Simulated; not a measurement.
Consider the formal exchange of groups at the Si–S bond: `[SiH3]SS[SiH3]` + `IC1CO1` → `[SiH3][C@H]1O[C@@H]1I` + `[SiH3]SS`.

Program: an electronic-structure code. Geometries: PBE0-D4/def2-TZVP. ΔE: electronic, gas phase. CBS: MP2 limit from def2 TZ/QZ plus the TZ coupled-cluster correction, frozen cores. DFT in def2-TZVPP. def2 core potentials past Kr. For I outer-core shells are correlated without core-valence functions, which leaves a few kJ/mol of doubt a bond. Each species was taken in one conformer, which may not be the lowest.

**Question.** Is it downhill or uphill in electronic energy at CCSD(T)/CBS, and by how much? (Estimate.)

**Answer.** The program gave: Uphill: ΔE = +16.6 kcal/mol.

**Question.** What do these levels give: PBE-D4, PBE0-D4, ωB97X-V, PBE, PBE0, MP2/def2-TZVPP, CCSD/def2-TZVPP, CCSD(T)/def2-TZVPP, HF/def2-QZVPP, SCS-MP2/def2-QZVPP, MP2/CBS(def2), CCSD/CBS(def2)? (An estimate is asked.)

**Answer.** The calculation gave: PBE-D4 16.9, PBE0-D4 17.4, ωB97X-V 16.2, PBE 16.2, PBE0 16.8, MP2/def2-TZVPP 17.0, CCSD/def2-TZVPP 15.8, CCSD(T)/def2-TZVPP 16.0, HF/def2-QZVPP 16.5, SCS-MP2/def2-QZVPP 16.7, MP2/CBS(def2) 17.7, CCSD/CBS(def2) 16.5 kcal/mol.

Largest T1 diagnostic among the species: 0.012.

The D4 term adds +1.1 kcal/mol with B3LYP and +0.6 kcal/mol with PBE0; it sums over pairs of atoms, weighted by their polarisabilities, and B3LYP, whose exchange is more repulsive, gets the larger term.

B3LYP here is the variant with VWN-RPA as its local correlation; programs differ in this.

Wall-clock times of runs on species here (7 to 10 atoms): PBE-D4/def2-TZVPP single point (4 runs), 1.6 to 2.9 s each on 2 to 4 threads; wB97X-V/def2-TZVPP single point (4 runs), 4.8 to 9.5 s each on 2 to 4 threads; PBE0-D4/def2-TZVP relaxation (4 runs), 13 to 32 s each on 2 to 4 threads; PBE0-D4/def2-TZVP vibrational analysis (2 runs), 71 s to 2 min each on 2 threads. They ran on Arm Neoverse V1 or Intel Xeon 6975P-C. The hosts were shared, and the program was a development build.
